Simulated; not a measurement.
Reactions of CH$_{5}$BSSi (`BC([SiH3])=S`).

Program: an electronic-structure code. Geometries: PBE0-D4/def2-TZVP. ΔE: electronic, gas phase. CCSD(T)/CBS adds triple-zeta CCSD(T) − MP2 to the extrapolated MP2 energy (def2 sets, frozen cores). This one scheme is used for every species, atoms too. DFT in def2-TZVPP. Open shells (•) are unrestricted, without spin–orbit coupling. Spin–orbit coupling would lower the free atoms: a little for B, C, S, Si. For Br, Ge outer-core shells are correlated without core-valence functions, so the limit isn't a true one: a few kJ/mol of doubt a bond, and 10 to 20 or more in all where bonds break to atoms. Scalar relativity is left out up to krypton. Each species was taken in one conformer, which may not be the lowest. Close contacts that the SMILES don't draw, and that count in the energies: S···B 2.10 Å in `BC([SiH3])=S`; S···B 2.17 Å in `BC=S`; S···B 2.13 Å in `BC(C)=S`.

```tsv
reaction	CCSD(T)/CBS(def2) (kJ/mol)
`BC([SiH3])=S` + `[OH][Al]([Cl])[Cl]` → `B[O][Al]([Cl])[Cl]` + `[SiH3]C=S`	-90
`BC([SiH3])=S` + `OB(O)Br` → `OB(Br)O[SiH3]` + `BC=S`	-77
`BC([SiH3])=S` → B• + C• + 5 H• + S• + Si•	2987
`BC([SiH3])=S` + H₂ → `[SiH3]C=S` + BH₃	32
`BC([SiH3])=S` + `N[SiH]1CN1` → `BN[SiH]1CN1` + `[SiH3]C=S`	-92
`BC([SiH3])=S` + `O[CH2][GeH3]` → `BO[CH2][GeH3]` + `[SiH3]C=S`	?
`BC([SiH3])=S` + `C#CC` → `BC#CC` + `[SiH3]C=S`	-13
`BC([SiH3])=S` + CH₄ → `BC(C)=S` + SiH₄	27
`BC([SiH3])=S` + `BNC=C` → `BN([SiH3])C=C` + `BC=S`	?
`BC([SiH3])=S` + `CSCS` → `CSCS[SiH3]` + `BC=S`	?
```

Q: Fill in the missing values. (An estimate is asked.)

A: The calculation gave: `BC([SiH3])=S` + `O[CH2][GeH3]` → `BO[CH2][GeH3]` + `[SiH3]C=S`: -105.5 kJ/mol; `BC([SiH3])=S` + `BNC=C` → `BN([SiH3])C=C` + `BC=S`: -18.7 kJ/mol; `BC([SiH3])=S` + `CSCS` → `CSCS[SiH3]` + `BC=S`: -44.9 kJ/mol.

Largest T1 diagnostic: 0.021, for `BC=S`.

Wall-clock times of runs on species here (2 to 13 atoms): PBE0-D4/def2-TZVPP single point (22 runs), 0.05 to 6 s each on 2 to 4 threads, plus one NVIDIA H100 GPU for one of the runs; PBE0-D4/def2-TZVP vibrational analysis (20 runs), 0.15 s to 3.7 min each on 2 to 4 threads, plus one NVIDIA H100 GPU for 2 of the runs. They ran on various AMD EPYC, Arm Neoverse and Intel Xeon processors (where recorded). Some hosts and some GPUs were shared with other jobs. The program was a development build.
